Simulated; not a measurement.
Reactions of C₄H₁₀Si (`CC=C(C)[SiH3]`).

Calculated with an electronic-structure code (gas phase, PBE0-D4/def2-TZVP geometries, no zero-point term in ΔE). CCSD(T)/CBS adds triple-zeta CCSD(T) − MP2 to the extrapolated MP2 energy (def2 sets, frozen cores). This one scheme is used for every species, atoms too. For atomizations the MP2-based limit and the directly extrapolated one differ by several kJ/mol either way, and by 10 to 25 for some Ge, Se and Sn compounds, so smaller differences from it don't rank the levels. Double bonds are as drawn, so ΔE can hold a change between cis and trans. DFT in def2-TZVPP. Open shells (•) are unrestricted, without spin–orbit coupling. Spin–orbit coupling would lower the free atoms: a little for C, Si. def2 core potentials past Kr. For Br, Ge, I outer-core shells are correlated without core-valence functions, so the limit isn't a true one: a few kJ/mol of doubt a bond, and 10 to 20 or more in all where bonds break to atoms. Scalar relativity is left out up to krypton. Each species was taken in one conformer, which may not be the lowest.

```json
{"reaction": "`C/C=C(\\C)[SiH3]` + `CB(O)[SiH2]I` → `CB(O)[SiH2][SiH3]` + `C/C=C(\\C)I`", "MP2/CBS(def2) (kJ/mol)": "123", "ωB97M-V (kJ/mol)": "122"}
{"reaction": "`C/C=C(\\C)[SiH3]` → `C[SiH2]C1CC1`", "MP2/CBS(def2) (kJ/mol)": "-20", "ωB97M-V (kJ/mol)": "-17"}
{"reaction": "`C/C=C(\\C)[SiH3]` + H–F → `C/C=C(\\F)[SiH3]` + CH₄", "MP2/CBS(def2) (kJ/mol)": "48", "ωB97M-V (kJ/mol)": "22"}
{"reaction": "`C/C=C(\\C)[SiH3]` → 4 C• + 10 H• + Si•", "MP2/CBS(def2) (kJ/mol)": "5751", "ωB97M-V (kJ/mol)": "5728"}
{"reaction": "`C/C=C(\\C)[SiH3]` + H₂O → `C/C([SiH3])=C\\O` + CH₄", "MP2/CBS(def2) (kJ/mol)": "22", "ωB97M-V (kJ/mol)": "8"}
{"reaction": "`C/C=C(\\C)[SiH3]` + HBr → `C/C=C(\\C)Br` + SiH₄", "MP2/CBS(def2) (kJ/mol)": "37", "ωB97M-V (kJ/mol)": "40"}
{"reaction": "`C/C=C(\\C)[SiH3]` + H₂O → `C/C=C(\\O)[SiH3]` + CH₄", "MP2/CBS(def2) (kJ/mol)": "37", "ωB97M-V (kJ/mol)": "21"}
{"reaction": "`C/C=C(\\C)[SiH3]` + HI → `C/C=C(\\C)I` + SiH₄", "MP2/CBS(def2) (kJ/mol)": "23", "ωB97M-V (kJ/mol)": "37"}
{"reaction": "`C/C=C(\\C)[SiH3]` + `OI` → `O[SiH3]` + `C/C=C(\\C)I`", "MP2/CBS(def2) (kJ/mol)": "-218", "ωB97M-V (kJ/mol)": "-193"}
{"reaction": "`C/C=C(\\C)[SiH3]` + `C[O][GeH2][OH]` → `C[O][GeH2][O]C` + `C=C(C)[SiH3]`", "MP2/CBS(def2) (kJ/mol)": "63", "ωB97M-V (kJ/mol)": "54"}
```

(1) Give the CCSD(T)/CBS values in the same order. (Best estimate.)

Largest T1 diagnostic: 0.014, for `CB(O)[SiH2][SiH3]`.

Answers

(1) The program gave: 115, -9, 37, 5714, 19, 39, 31, 30, -200, 56 kJ/mol.

Wall times of runs on species here (2 to 15 atoms): PBE0-D4/def2-TZVPP single point (20 runs), 0.15 to 7.5 s each; B97M-V/def2-TZVPP single point (15 runs), 0.45 to 22 s each; wB97M-V/def2-TZVPP single point (20 runs), 0.55 to 27 s each; PBE0-D4/def2-TZVP relaxation (20 runs), 0.76 to 43 s each; PBE0-D4/def2-TZVP vibrational analysis (15 runs), 0.8 s to 7.5 min each; CCSD(T)/def2-TZVPP single point (20 runs), 0.25 s to 15 min each. They ran on 2 to 4 threads of various AMD EPYC, Arm Neoverse and Intel Xeon processors (where recorded). Some hosts were shared, and the program was a development build.
